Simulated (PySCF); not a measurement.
An unknown is described by computed data only.

Elements present: C, H and N. Monoisotopic mass: 124.1000 u.

- UV, first state: lowest singlet excitation: 5.00 eV (248 nm, f = 0.139) [TDDFT wB97X-D/def2-SVPD]
- 13C NMR: chemical shifts (computed TMS as zero) by class: 133.2 (1 C), 126.9 (1 C), 109.6 (1 C), 55.3 (1 C), 54.7 (1 C), 48.2 (1 C), 9.4 (1 C) ppm [GIAO KT3/pcSseg-1]
- UV, strongest line: among the 10 lowest singlet transitions: S7 at 7.16 eV (173 nm, f = 0.333) [TDDFT wB97X-D/def2-SVPD]
- Triplet: lowest triplet excitation (Tamm–Dancoff): 3.47 eV [TDA wB97X-D/def2-SVPD]
- Valence photoelectron: vertical ionisation energy: 7.71 eV [ΔSCF wB97X-D/def2-SVPD]
- 1H NMR: chemical shifts (computed TMS as zero) by class: 5.96 (1 H), 5.70 (1 H), 4.97 (1 H), 4.90 (1 H), 3.71 (1 H), 3.32 (1 H), 3.09 (1 H), 2.93 (1 H), 2.83 (1 H), 0.92 (3 H) ppm [GIAO KT3/pcSseg-1]
- NMR, other nuclei: isotropic shieldings of nuclei other than C and H, by class: -102 (1 N), 109 (1 N) ppm [GIAO KT3/pcSseg-1]
- Dipole: 1.92 D [wB97X-D/def2-SVPD]
- Rotational structure: rotational constants A, B, C: 4.595, 0.902, 0.849 GHz [PBE0-D3(BJ)/def2-SVP]

The electronic properties come from PySCF, for the isolated species, density fitting. Levels stand in brackets. Isolated species at its PBE0-D3(BJ)/def2-SVP geometry (one conformer only). NMR values are class means; diastereotopic atoms form classes of their own.

Problem. Which formula fits the mass and the elements?

Solution. C7H12N2 (calculated 124.1000). No other formula that holds each of these elements comes within 0.0003 u with a fitting electron parity and a possible valence count.

Problem. What is the compound? Reason from the data.

Solution. Numbering: `[CH2:1]=[CH:2][C@H:3]1[CH:4]=[N:5][N:6]([CH2:7][CH3:8])[CH2:9]1`. Its formula, C7H12N2, gives 3 degrees of unsaturation: 1 ring and 2 π bonds in the structure found. 7 carbons fall into 7 classes; from least to most shielded: alkene CH carbon [C2] (133.2 ppm), C=N carbon [C4] (126.9 ppm), terminal =CH2 carbon [C1] (109.6 ppm), allylic carbon [C3] (55.3 ppm), ring sp3 carbon bound to nitrogen [C9] (54.7 ppm), chain sp3 carbon bound to nitrogen [C7] (48.2 ppm), methyl carbon [C8] (9.4 ppm). Hydrogen classes from least to most shielded: 1 H on a C=N carbon, C4 (5.96 ppm), 1 H on an alkene CH carbon, C2 (5.70 ppm), 1 H on a terminal =CH2 carbon, C1 (4.97 ppm), 1 H on a terminal =CH2 carbon, C1 (4.90 ppm), 1 H on an sp3 carbon bound to nitrogen, C7 (3.71 ppm), 1 H on an sp3 carbon bound to nitrogen, C9 (3.32 ppm), 1 H on an allylic carbon, C3 (3.09 ppm), 1 H on an sp3 carbon bound to nitrogen, C7 (2.93 ppm), 1 H on an sp3 carbon bound to nitrogen, C9 (2.83 ppm), 3 H on a methyl carbon, C8 (0.92 ppm, a mean of values up to 0.7 ppm apart in this geometry). The other shieldings belong to: -102 ppm, C=N nitrogen [N5]; 109 ppm, nitrogen bonded to 2 C and N [N6]. The first electron is taken from the HOMO, whose largest Löwdin shares are 0.41 on the nitrogen bonded to 2 C and N, 0.19 on the C=N carbon, 0.12 on the C=N nitrogen and 0.05 on an sp3 carbon bound to nitrogen. The optimised geometry has point group C1 and is an asymmetric top. Structure: `C=C[C@H]1C=NN(C1)CC`. Computed isomers that give other values at the same levels: `[H]/N=C/C/C=C(/C)CN=C` (rotational constant A: 1.865 GHz; this holds for the one conformer computed); `C=CN1CCCN1C=C` (lowest singlet excitation: 5.79 eV (214 nm, f = 0.154)); `CC(C)(C)c1cn[nH]c1` (rotational constant A: 3.115 GHz; this holds for the one conformer computed). The assignments are read from this structure; whether some other isomer fits the data as well wasn't checked. The mirror image fits equally.

Wall-clock times with 21 atoms in the input: KT3/pcSseg-1 NMR shielding, 45 s; PBE0-D3(BJ)/def2-SVP geometry optimisation (3 runs), 2.4 to 3 min each; TDDFT wB97X-D/def2-SVPD (2 runs), 2.6 to 3.7 min each. They ran on one thread of Arm Neoverse V2 or Intel Xeon 6975P-C (where recorded). Each time covers all that its run computed. Some hosts were shared, so the times are rough.
